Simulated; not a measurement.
# Nudged elastic band run: C₂H₁₀BN

The input (input.yaml):

```yaml
crystal:
  periodic: [false, false, false]
  atoms:
    - { symbol: B, position_ang: [-0.977729, -0.499167, 0.090859] }
    - { symbol: C, position_ang: [0.078873, -1.493131, 0.793725] }
    - { symbol: H, position_ang: [-1.237803, -0.762276, -1.073579] }
    - { symbol: H, position_ang: [-1.987673, -0.303639, 0.751881] }
    - { symbol: H, position_ang: [-0.065287, 1.308695, 0.960039] }
    - { symbol: "N", position_ang: [-0.294359, 1.027183, 0.003233] }
    - { symbol: C, position_ang: [0.915464, 1.098562, -0.870208] }
    - { symbol: H, position_ang: [0.414504, -1.142808, 1.786818] }
    - { symbol: H, position_ang: [0.97943, -1.702245, 0.193258] }
    - { symbol: H, position_ang: [-0.410438, -2.463621, 0.961311] }
    - { symbol: H, position_ang: [-1.026521, 1.649073, -0.344718] }
    - { symbol: H, position_ang: [1.307264, 2.119262, -0.938257] }
    - { symbol: H, position_ang: [0.631019, 0.731554, -1.858262] }
    - { symbol: H, position_ang: [1.673358, 0.432359, -0.455998] }
basis:
  gaussian: { orbitals: "6-31G" }
hamiltonian:
  xc: r2scan
  dispersion: d4
neb:
  order_check: false
  images: 5
  f_tol: 0.05
  max_iterations: 60
  final_atoms:
    - { symbol: B, position_ang: [-1.43572604, 0.06651864, -0.70855759] }
    - { symbol: C, position_ang: [0.5844141, -1.6364033, 1.76469509] }
    - { symbol: H, position_ang: [-1.07001917, -0.87001013, -1.36160619] }
    - { symbol: H, position_ang: [-2.46656017, 0.05668585, -0.09796101] }
    - { symbol: H, position_ang: [0.49890727, -0.58196384, 1.4900867] }
    - { symbol: "N", position_ang: [-0.63438098, 1.20974907, -0.66042355] }
    - { symbol: C, position_ang: [0.6549536, 1.3972483, -1.33408505] }
    - { symbol: H, position_ang: [0.75128631, -1.72589949, 2.84144267] }
    - { symbol: H, position_ang: [1.42155483, -2.08758095, 1.22541296] }
    - { symbol: H, position_ang: [-0.34116183, -2.15100741, 1.49381743] }
    - { symbol: H, position_ang: [-0.93292386, 2.01132171, -0.11395627] }
    - { symbol: H, position_ang: [1.46079125, 1.57660013, -0.61018786] }
    - { symbol: H, position_ang: [0.62084726, 2.24414754, -2.03189243] }
    - { symbol: H, position_ang: [0.88811945, 0.49039488, -1.8966829] }
  initial_path:
    images:
      - { positions_ang: [[-0.977729, -0.499167, 0.090859], [0.078873, -1.493131, 0.793725], [-1.237803, -0.762276, -1.073579], [-1.987673, -0.303639, 0.751881], [-0.065287, 1.308695, 0.960039], [-0.294359, 1.027183, 0.003233], [0.915464, 1.098562, -0.870208], [0.414504, -1.142808, 1.786818], [0.97943, -1.702245, 0.193258], [-0.410438, -2.463621, 0.961311], [-1.026521, 1.649073, -0.344718], [1.307264, 2.119262, -0.938257], [0.631019, 0.731554, -1.858262], [1.673358, 0.432359, -0.455998]] }
      - { positions_ang: [[-0.97273999, -0.50655245, 0.02626822], [0.05917229, -1.46404537, 0.92894348], [-1.08882393, -0.85109004, -1.09716521], [-2.00898921, -0.31012718, 0.59599857], [0.00717293, 0.83948493, 0.87872888], [-0.20218138, 1.0225071, -0.00278475], [0.87032303, 1.18210918, -0.96874954], [0.24820774, -1.11985604, 1.93473736], [1.00624305, -1.68254481, 0.45635054], [-0.44996773, -2.42236972, 1.01447833], [-0.8821566, 1.69024921, -0.12641126], [1.34408118, 2.15144786, -0.9421121], [0.47902478, 1.01455178, -1.92399962], [1.59073584, 0.45603655, -0.77418092]] }
      - { positions_ang: [[-0.96775097, -0.5139379, -0.03832255], [0.03947159, -1.43495974, 1.06416196], [-0.93984487, -0.93990408, -1.12075142], [-2.03030543, -0.31661537, 0.44011615], [0.07963286, 0.37027486, 0.79741876], [-0.11000375, 1.01783119, -0.0088025], [0.82518206, 1.26565637, -1.06729109], [0.08191147, -1.09690409, 2.08265673], [1.0330561, -1.66284461, 0.71944309], [-0.48949745, -2.38111844, 1.06764566], [-0.73779221, 1.73142542, 0.09189549], [1.38089836, 2.18363372, -0.9459672], [0.32703057, 1.29754956, -1.98973725], [1.50811368, 0.4797141, -1.09236384]] }
      - { positions_ang: [[-0.96276196, -0.52132335, -0.10291333], [0.01977088, -1.4058741, 1.19938044], [-0.7908658, -1.02871812, -1.14433762], [-2.05162164, -0.32310355, 0.28423372], [0.15209279, -0.0989352, 0.71610865], [-0.01782613, 1.01315529, -0.01482025], [0.78004109, 1.34920355, -1.16583263], [-0.08438479, -1.07395213, 2.23057609], [1.05986916, -1.64314442, 0.98253563], [-0.52902718, -2.33986716, 1.12081299], [-0.59342781, 1.77260163, 0.31020223], [1.41771553, 2.21581958, -0.9498223], [0.17503635, 1.58054734, -2.05547487], [1.42549151, 0.50339164, -1.41054676]] }
      - { positions_ang: [[-1.12041665, -0.32537602, -0.30479475], [0.20798529, -1.48271717, 1.38781866], [-0.88391693, -0.97581545, -1.21676048], [-2.18993448, -0.19650708, 0.15683548], [0.26769762, -0.25994475, 0.97410133], [-0.22334441, 1.07868655, -0.23002135], [0.73834526, 1.36521847, -1.22191677], [0.19417224, -1.29126792, 2.43419828], [1.18043105, -1.79128993, 1.06349474], [-0.46640539, -2.27691391, 1.2451478], [-0.70659316, 1.85217499, 0.16881606], [1.43207411, 2.00274643, -0.83661082], [0.32363999, 1.80174741, -2.04761406], [1.24636749, 0.49905939, -1.57259214]] }
      - { positions_ang: [[-1.27807135, -0.12942869, -0.50667617], [0.39619969, -1.55956024, 1.57625687], [-0.97696805, -0.92291279, -1.28918333], [-2.32824733, -0.06991062, 0.02943724], [0.38330244, -0.42095429, 1.23209402], [-0.4288627, 1.14421781, -0.44522245], [0.69664943, 1.38123338, -1.27800091], [0.47272927, -1.5085837, 2.63782048], [1.30099294, -1.93943544, 1.14445385], [-0.40378361, -2.21396066, 1.36948262], [-0.81975851, 1.93174835, 0.0274299], [1.44643268, 1.78967328, -0.72339934], [0.47224362, 2.02294747, -2.03975324], [1.06724347, 0.49472713, -1.73463752]] }
      - { positions_ang: [[-1.43572604, 0.06651864, -0.70855759], [0.5844141, -1.6364033, 1.76469509], [-1.07001917, -0.87001013, -1.36160619], [-2.46656017, 0.05668585, -0.09796101], [0.49890727, -0.58196384, 1.4900867], [-0.63438098, 1.20974907, -0.66042355], [0.6549536, 1.3972483, -1.33408505], [0.75128631, -1.72589949, 2.84144267], [1.42155483, -2.08758095, 1.22541296], [-0.34116183, -2.15100741, 1.49381743], [-0.93292386, 2.01132171, -0.11395627], [1.46079125, 1.57660013, -0.61018786], [0.62084726, 2.24414754, -2.03189243], [0.88811945, 0.49039488, -1.8966829]] }
```

Command:

```bash
$ dft run input.yaml --threads 1 --pin off --max-ram 2048MiB --backend cpu --events-out ev --progress --plain --runs-dir out
```

Output, in part (warnings, iteration lines, the closing report on the highest movable image, with atoms numbered from 0):

```
NEB end point (image 0): max|allowed force component| = 9.282e-3 eV/Å (the criterion of neb.relax_end_points is 1.000e-2)
NEB end point (image 6): max|allowed force component| = 4.134e-3 eV/Å (the criterion of neb.relax_end_points is 1.000e-2)
NEB iter   1: max|band force component| = 5.332e0 eV/Å  barrier→ = 2.4597 eV  barrier← = 2.8598 eV  Δτ_max = 0.2000 Å  (164 SCF iters)
NEB iter   2: max|band force component| = 2.860e0 eV/Å  barrier→ = 1.9582 eV  barrier← = 2.3584 eV  Δτ_max = 0.2000 Å  (133 SCF iters)
NEB iter   3: max|band force component| = 7.239e0 eV/Å  barrier→ = 1.8988 eV  barrier← = 2.2989 eV  Δτ_max = 0.1005 Å  (128 SCF iters)
NEB iter   4: max|band force component| = 1.397e0 eV/Å  barrier→ = 1.7829 eV  barrier← = 2.1830 eV  Δτ_max = 0.2000 Å  (127 SCF iters)
NEB iter   5: max|band force component| = 1.099e0 eV/Å  barrier→ = 1.1533 eV  barrier← = 1.5534 eV  Δτ_max = 0.1995 Å  (122 SCF iters)
NEB iter   6: max|band force component| = 3.885e0 eV/Å  barrier→ = 0.9233 eV  barrier← = 1.3235 eV  Δτ_max = 0.1002 Å  (119 SCF iters)
NEB iter   7: max|band force component| = 1.467e0 eV/Å  barrier→ = 0.6130 eV  barrier← = 1.0132 eV  Δτ_max = 0.2000 Å  (113 SCF iters)
NEB iter   8: max|band force component| = 5.868e-1 eV/Å  barrier→ = 0.4177 eV  barrier← = 0.8178 eV  Δτ_max = 0.1853 Å  (114 SCF iters)
NEB iter   9: max|band force component| = 1.264e0 eV/Å  barrier→ = 0.3612 eV  barrier← = 0.7614 eV  CI = image 4  Δτ_max = 0.1988 Å  (112 SCF iters)
NEB iter  10: max|band force component| = 1.740e0 eV/Å  barrier→ = 0.9250 eV  barrier← = 1.3251 eV  CI = image 4  Δτ_max = 0.1005 Å  (118 SCF iters)
NEB iter  11: max|band force component| = 1.763e0 eV/Å  barrier→ = 0.9865 eV  barrier← = 1.3867 eV  CI = image 4  Δτ_max = 0.2000 Å  (115 SCF iters)
NEB iter  12: max|band force component| = 1.583e0 eV/Å  barrier→ = 1.0733 eV  barrier← = 1.4734 eV  CI = image 4  Δτ_max = 0.2000 Å  (117 SCF iters)
NEB iter  13: max|band force component| = 1.562e0 eV/Å  barrier→ = 1.2254 eV  barrier← = 1.6255 eV  CI = image 4  Δτ_max = 0.2000 Å  (119 SCF iters)
NEB iter  14: max|band force component| = 1.681e0 eV/Å  barrier→ = 1.4392 eV  barrier← = 1.8393 eV  CI = image 4  Δτ_max = 0.2000 Å  (119 SCF iters)
NEB iter  15: max|band force component| = 1.789e0 eV/Å  barrier→ = 1.7576 eV  barrier← = 2.1577 eV  CI = image 4  Δτ_max = 0.1994 Å  (122 SCF iters)
NEB iter  16: max|band force component| = 1.091e0 eV/Å  barrier→ = 1.8463 eV  barrier← = 2.2464 eV  CI = image 4  Δτ_max = 0.2000 Å  (121 SCF iters)
NEB iter  17: max|band force component| = 7.849e-1 eV/Å  barrier→ = 1.9614 eV  barrier← = 2.3615 eV  CI = image 4  Δτ_max = 0.2000 Å  (120 SCF iters)
NEB iter  18: max|band force component| = 9.491e-1 eV/Å  barrier→ = 2.0337 eV  barrier← = 2.4338 eV  CI = image 4  Δτ_max = 0.0991 Å  (123 SCF iters)
NEB iter  19: max|band force component| = 6.200e-1 eV/Å  barrier→ = 1.9527 eV  barrier← = 2.3528 eV  CI = image 4  Δτ_max = 0.0999 Å  (118 SCF iters)
NEB iter  20: max|band force component| = 2.464e-1 eV/Å  barrier→ = 1.9295 eV  barrier← = 2.3297 eV  CI = image 4  Δτ_max = 0.2000 Å  (115 SCF iters)
NEB iter  21: max|band force component| = 2.771e-1 eV/Å  barrier→ = 1.9242 eV  barrier← = 2.3244 eV  CI = image 4  Δτ_max = 0.1007 Å  (117 SCF iters)
NEB iter  22: max|band force component| = 3.936e-1 eV/Å  barrier→ = 1.9195 eV  barrier← = 2.3197 eV  CI = image 4  Δτ_max = 0.0502 Å  (113 SCF iters)
NEB iter  23: max|band force component| = 2.264e-1 eV/Å  barrier→ = 1.9180 eV  barrier← = 2.3181 eV  CI = image 4  Δτ_max = 0.0502 Å  (111 SCF iters)
NEB iter  24: max|band force component| = 1.585e-1 eV/Å  barrier→ = 1.9170 eV  barrier← = 2.3172 eV  CI = image 4  Δτ_max = 0.0502 Å  (115 SCF iters)
NEB iter  25: max|band force component| = 9.698e-2 eV/Å  barrier→ = 1.9166 eV  barrier← = 2.3168 eV  CI = image 4  Δτ_max = 0.0502 Å  (114 SCF iters)
NEB iter  26: max|band force component| = 1.738e-1 eV/Å  barrier→ = 1.9166 eV  barrier← = 2.3167 eV  CI = image 4  Δτ_max = 0.0250 Å  (110 SCF iters)
NEB iter  27: max|band force component| = 9.916e-2 eV/Å  barrier→ = 1.9165 eV  barrier← = 2.3167 eV  CI = image 4  Δτ_max = 0.0499 Å  (106 SCF iters)
NEB iter  28: max|band force component| = 8.256e-2 eV/Å  barrier→ = 1.9165 eV  barrier← = 2.3167 eV  CI = image 4  Δτ_max = 0.1002 Å  (107 SCF iters)
NEB iter  29: max|band force component| = 5.683e-2 eV/Å  barrier→ = 1.9165 eV  barrier← = 2.3167 eV  CI = image 4  Δτ_max = 0.0997 Å  (108 SCF iters)
NEB iter  30: max|band force component| = 4.714e-2 eV/Å  barrier→ = 1.9165 eV  barrier← = 2.3167 eV  CI = image 4  Δτ_max = 0.0000 Å  (224 SCF iters)
Total energy: -4397.79900351 eV, -161.6161324436 hartree
Atom 0 at    -0.942565    -0.390611    -0.098150 Å, force     0.000155    -0.001400     0.000003 eV/Å
Atom 1 at     0.083578    -1.363296     1.165209 Å, force    -0.000408     0.000362    -0.000495 eV/Å
Atom 2 at    -0.806656    -1.008786    -1.118206 Å, force    -0.000214     0.000099    -0.000492 eV/Å
Atom 3 at    -2.032417    -0.326023     0.399227 Å, force    -0.000054     0.000243     0.000329 eV/Å
Atom 4 at     0.193528    -0.072182     0.774330 Å, force     0.000206     0.000253     0.000110 eV/Å
Atom 5 at    -0.149781     0.977554    -0.057278 Å, force    -0.000099     0.000139     0.001287 eV/Å
Atom 6 at     0.760700     1.310703    -1.158793 Å, force     0.000806     0.000189    -0.000716 eV/Å
Atom 7 at     0.020527    -1.151020     2.240499 Å, force     0.000025    -0.000082     0.000071 eV/Å
Atom 8 at     1.093523    -1.699267     0.899792 Å, force    -0.000060     0.000119     0.000014 eV/Å
Atom 9 at    -0.592920    -2.203245     0.973969 Å, force     0.000013     0.000035     0.000092 eV/Å
Atom 10 at    -0.653865     1.773003     0.320022 Å, force    -0.000157     0.000092    -0.000387 eV/Å
Atom 11 at     1.386295     2.173554    -0.901903 Å, force    -0.000061    -0.000039     0.000030 eV/Å
Atom 12 at     0.222242     1.525796    -2.094373 Å, force    -0.000169    -0.000110     0.000110 eV/Å
Atom 13 at     1.417914     0.453622    -1.344242 Å, force     0.000016     0.000099     0.000044 eV/Å
Dipole moment:     0.242545     0.270566     0.081593 e Å
```

The run converged. The profile has 2 maxima (images 2, 4) with wells between them (image 3): this band takes more than one step, which may be the mechanism or a detour left from its start path. Neighbouring images differ by up to 2.2 eV, so the band resolves the path poorly. A vibrational analysis at the climbing image gives one clearly imaginary mode, 1354i cm⁻¹: a first-order saddle point. The orbitals stay closed-shell, which can raise the energy where a bond breaks towards radicals; this wasn't checked here. Limits of this set-up: no polarisation functions.

Final band (atoms are numbered from 1 in the order of the input):

```
image  path coordinate (Å)  energy (eV)  B1–C2 (Å)  H5–N6 (Å)  C2–H5 (Å)
    0                 0.00         0.00       1.61       1.02       2.81
    1                 2.49         0.09       1.61       1.02       2.51
    2                 4.98         0.14       1.62       1.02       2.46
    3                 7.47         0.01       1.61       1.02       2.63
    4                 9.96         1.92       1.90       1.38       1.35
    5                11.48        -0.26       2.99       2.46       1.09
    6                13.00        -0.40       3.62       3.02       1.09
```

Time of the run: 11 min on 1 thread of Arm Neoverse V1, with other jobs on the host, peak memory 0.14 GiB.
